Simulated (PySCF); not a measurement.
**Bond curve of AtF**

Set-up: PySCF, scalar-relativistic core potentials, basis sets At def2-TZVPP with ECP60, F def2-TZVPP. Energies in eV from At + F in their ground configurations at the same level. State: ¹Σ⁺ (singlet), closed shell.

All columns are PBE0. A positive dipole means At(−)F(+).

```tsv
R (Å)	E (eV)	μ (D)	Mulliken charge on At (basis-dependent)	HOMO (eV)	LUMO (eV)	Mayer bond order	⟨S²⟩
1.725	-1.422	-1.20	0.31	-7.14	-1.99	0.91	0.00
1.805	-2.206	-1.64	0.33	-7.32	-2.45	0.90	0.00
1.886	-2.623	-2.04	0.35	-7.49	-2.92	0.90	0.00
1.946	-2.764	-2.32	0.36	-7.61	-3.26	0.89	0.00
2.006	-2.799	-2.58	0.37	-7.73	-3.60	0.88	0.00
2.066	-2.754	-2.83	0.38	-7.83	-3.92	0.88	0.00
2.146	-2.608	-3.13	0.39	-7.97	-4.32	0.87	0.00
2.247	-2.334	-3.48	0.40	-8.11	-4.78	0.87	0.00
2.367	-1.936	-3.84	0.40	-8.27	-5.27	0.86	0.00
2.528	-1.369	-4.26	0.40	-8.44	-5.81	0.86	0.00
```

A fit through these points gives, at Re = 1.999 Å, μ = -2.56 D and dμ/dR = -4.26 D/Å; the reduced mass is 17.42 u.

Question: How strong is the fundamental in the double-harmonic approximation, I = 42.26·(dμ/dR)²/μred km/mol?

Answer: I = 42.26·(-4.26)²/17.42 = 44.0 km/mol at PBE0.

Spin–orbit coupling is left out, which matters for elements this heavy, above all for dissociation energies.
